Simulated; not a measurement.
Input (B3LYP-D3(BJ)/def2-TZVP):

Input:
```yaml
crystal:
  periodic: [false, false, false]
  atoms:
    - {symbol: B, position_ang: [-0.21756151, -0.02968215, -0.05443514]}
    - {symbol: H, position_ang: [0.43587359, -0.51872381, 0.89116301]}
    - {symbol: H, position_ang: [0.65193396, 0.66713454, -0.61898733]}
basis:
  gaussian:
    orbitals: def2-TZVP
hamiltonian:
  xc: b3lyp
  dispersion: d3bj
total_charge: -1
phonons: {temperatures: {t_min: 298.15, t_max: 298.15, t_step: 100}}
```

Output:

```
WARN dft: RAYON_NUM_THREADS=1 ignored (pool sized by the plan → 1); use --threads N
Functional definition: B3LYP
integrals: 0.00 GiB planned
257 factors; their error is unknown
mean field: 0.07 GiB planned
mean field evaluation 1: about -705.9616 eV, gradient 5.1e0 eV
mean field evaluation 2: about -706.0499 eV, gradient 1.6e0 eV
mean field evaluation 4: about -706.0618 eV, gradient 5.0e-2 eV
mean field evaluation 8: about -706.0578 eV, gradient 2.9e-4 eV
mean field -706.05778580 eV, -25.9471450451 hartree, gradient 2.5e-6 eV, S^2 0.000000; 0 other end points of the search recorded, 0 dependent functions left out
the calculation of the forces begins
reference -706.05797502 eV, -25.9471519986 hartree; 4, 4 occupied and 39, 39 virtual orbitals, 257 factors
these checks for a lower state are left out or cut short: stability, starts, cluster_reference, orbital_swaps, neighbouring_geometries, increment
integrals: 0.00 GiB planned
257 factors; their error is unknown
mean field: 0.07 GiB planned
mean field evaluation 16: about -706.0578 eV, gradient 5.2e-5 eV
mean field -706.05775859 eV, -25.9471440452 hartree, gradient 1.2e-6 eV, S^2 0.000000; 0 other end points of the search recorded, 0 dependent functions left out
the calculation of the forces begins
reference -706.05794776 eV, -25.9471509971 hartree; 4, 4 occupied and 39, 39 virtual orbitals, 257 factors
these checks for a lower state are left out or cut short: stability, starts, cluster_reference, orbital_swaps, neighbouring_geometries, increment
integrals: 0.00 GiB planned
257 factors; their error is unknown
mean field: 0.07 GiB planned
mean field -706.05774203 eV, -25.9471434366 hartree, gradient 1.4e-6 eV, S^2 0.000000; 0 other end points of the search recorded, 0 dependent functions left out
the calculation of the forces begins
reference -706.05793129 eV, -25.9471503917 hartree; 4, 4 occupied and 39, 39 virtual orbitals, 257 factors
these checks for a lower state are left out or cut short: stability, starts, cluster_reference, orbital_swaps, neighbouring_geometries, increment
integrals: 0.00 GiB planned
257 factors; their error is unknown
mean field: 0.07 GiB planned
mean field evaluation 32: about -706.0578 eV, gradient 8.7e-7 eV
mean field -706.05775319 eV, -25.9471438465 hartree, gradient 8.7e-7 eV, S^2 0.000000; 0 other end points of the search recorded, 0 dependent functions left out
the calculation of the forces begins
reference -706.05794234 eV, -25.9471507976 hartree; 4, 4 occupied and 39, 39 virtual orbitals, 257 factors
these checks for a lower state are left out or cut short: stability, starts, cluster_reference, orbital_swaps, neighbouring_geometries, increment
integrals: 0.00 GiB planned
257 factors; their error is unknown
mean field: 0.07 GiB planned
mean field -706.05773713 eV, -25.9471432562 hartree, gradient 1.5e-6 eV, S^2 0.000000; 0 other end points of the search recorded, 0 dependent functions left out
the calculation of the forces begins
reference -706.05792640 eV, -25.9471502121 hartree; 4, 4 occupied and 39, 39 virtual orbitals, 257 factors
these checks for a lower state are left out or cut short: stability, starts, cluster_reference, orbital_swaps, neighbouring_geometries, increment
integrals: 0.00 GiB planned
257 factors; their error is unknown
mean field: 0.07 GiB planned
mean field -706.05777273 eV, -25.9471445648 hartree, gradient 9.5e-7 eV, S^2 0.000000; 0 other end points of the search recorded, 0 dependent functions left out
the calculation of the forces begins
reference -706.05796197 eV, -25.9471515192 hartree; 4, 4 occupied and 39, 39 virtual orbitals, 257 factors
these checks for a lower state are left out or cut short: stability, starts, cluster_reference, orbital_swaps, neighbouring_geometries, increment
integrals: 0.00 GiB planned
257 factors; their error is unknown
mean field: 0.07 GiB planned
mean field -706.05778176 eV, -25.9471448967 hartree, gradient 7.8e-7 eV, S^2 0.000000; 0 other end points of the search recorded, 0 dependent functions left out
the calculation of the forces begins
reference -706.05797096 eV, -25.9471518494 hartree; 4, 4 occupied and 39, 39 virtual orbitals, 257 factors
Total energy: -706.08531003 eV, -25.9481565419 hartree
Atom 0 at    -0.217562    -0.029682    -0.054435 Å, force     0.001426     0.000195     0.000357 eV/Å
Atom 1 at     0.435874    -0.518724     0.891163 Å, force    -0.000619     0.000417    -0.000833 eV/Å
Atom 2 at     0.651934     0.667135    -0.618987 Å, force    -0.000806    -0.000611     0.000476 eV/Å
Dipole moment:     0.613824     0.083745     0.153582 e Å
Vibrations: 1123.63 2185.77 2187.78 cm⁻¹, zero-point energy 0.340782 eV
```
